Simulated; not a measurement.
The numbers below are computed, except where a source is named.
Neutral lawrencium, 103 electrons, occupied as [Rn] 5f12 6d2 7s2 7p1 (not the ground configuration). Code: a radial shooting solver on a logarithmic mesh with Libxc functionals. Model: Dirac Kohn-Sham, PBE, spin-unpolarised, spherical densities, point nucleus; open shells fill j = l - 1/2 first.

Unscreened Slater integrals over Kohn-Sham orbitals (cm^-1). Large and small components are both included. Empty in this configuration: 6d5/2.

\begin{tabular}{lr}
integral & value \\ \hline
F0(7p1/2,7p1/2) & 48307 \\
F0(7p1/2,6d3/2) & 57979 \\
G1(7p1/2,6d3/2) & 18708 \\
F0(7p1/2,7s1/2) & 54134 \\
G1(7p1/2,7s1/2) & 33905 \\
F0(7p1/2,5f7/2) & 63158 \\
G4(7p1/2,5f7/2) & 1863.0 \\
F0(7p1/2,6d5/2) & 56965 \\
G3(7p1/2,6d5/2) & 14377 \\
F0(6d3/2,6d3/2) & 85448 \\
F2(6d3/2,6d3/2) & 43885 \\
F0(6d3/2,7s1/2) & 70714 \\
G2(6d3/2,7s1/2) & 26104 \\
F0(6d3/2,5f7/2) & 108960 \\
F2(6d3/2,5f7/2) & 32227 \\
G3(6d3/2,5f7/2) & 12022 \\
G5(6d3/2,5f7/2) & 9198.7 \\
F0(6d3/2,6d5/2) & 81848 \\
F2(6d3/2,6d5/2) & 41701 \\
G2(6d3/2,6d5/2) & 41532 \\
G4(6d3/2,6d5/2) & 27141 \\
F0(7s1/2,7s1/2) & 63274 \\
F0(7s1/2,5f7/2) & 80875 \\
G3(7s1/2,5f7/2) & 3694.3 \\
F0(7s1/2,6d5/2) & 68838 \\
G2(7s1/2,6d5/2) & 28123 \\
F0(5f7/2,5f7/2) & 208580 \\
F2(5f7/2,5f7/2) & 104320 \\
F4(5f7/2,5f7/2) & 68551 \\
F6(5f7/2,5f7/2) & 50523 \\
F0(5f7/2,6d5/2) & 101560 \\
F2(5f7/2,6d5/2) & 27747 \\
F4(5f7/2,6d5/2) & 13589 \\
G1(5f7/2,6d5/2) & 11990 \\
G3(5f7/2,6d5/2) & 9571.3 \\
G5(5f7/2,6d5/2) & 7374.1 \\
F0(6d5/2,6d5/2) & 78668 \\
F2(6d5/2,6d5/2) & 40070 \\
F4(6d5/2,6d5/2) & 26113 \\
\end{tabular}

Time and hardware: the run behind this needed 0.28 s of wall time on one thread (processor not recorded).
